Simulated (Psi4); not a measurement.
C3H7NO (SMILES CN(C)C=O), singlet, at a GFN2-xTB geometry; Psi4 with PBE0/3-21G.

This input is right and runs as meant.

Psi4 was given this input:
```
memory 2 GB

molecule mol {
0 1
C 
N  1 1.437487
C  2 1.443315 1 116.576150
C  2 1.342778 1 123.269207 3 180.000000
O  4 1.207876 2 125.474585 1 -180.000000
H  1 1.088327 2 109.951624 4 -0.000000
H  1 1.093667 6 108.862086 2 -121.022594
H  1 1.093667 6 108.862086 7 -117.954813
H  3 1.088392 2 107.815183 4 -0.000000
H  3 1.092353 9 109.541914 2 -120.253783
H  3 1.092353 9 109.541914 10 -119.492434
H  4 1.106440 5 122.476278 2 -180.000000
}

set {
  basis 3-21g
  reference rks
}

energy('pbe0')
print_variables()
```

It converges to -246.85540 Eh.

Edit:
```diff
 C  2 1.342778 1 123.269207 3 180.000000
-O  4 1.207876 2 125.474585 1 -180.000000
+O  4 1.207876 2 2.189945 1 -180.000000
 H  1 1.088327 2 109.951624 4 -0.000000
```

What does the program do after this edit?

The angle in row 5 of the Z-matrix is in radians. The run ends without an error, but with the wrong result: -145.59329 Eh against -246.85540 Eh for the correct input (101.26 Eh). Signs: nuclear repulsion 398.05 Eh in place of 182.97 Eh.

Edit:
```diff
   reference rks
+  e_conv df
 }
```

What does the program do after this edit?

An option was typed that Psi4 doesn't have. The program stops before any SCF cycle: `Fatal Error: E_CONV is not a valid option.`.

Edit:
```diff
 H  4 1.106440 5 122.476278 2 -180.000000
-}
```

Predict the outcome of the edited job.

The molecule block isn't closed. The program stops before any SCF cycle: `SyntaxError: '{' was never closed`.

Edit:
```diff
 C  2 1.342778 1 123.269207 3 180.000000
-O  4 1.207876 2 125.474585 1 -180.000000
+O  12 1.207876 2 125.474585 1 -180.000000
 H  1 1.088327 2 109.951624 4 -0.000000
```

What happens when this is run?

Row 5 of the Z-matrix refers to an atom that comes later. The program stops before any SCF cycle: `Fatal Error: Error finding defined anchor atom 12`.
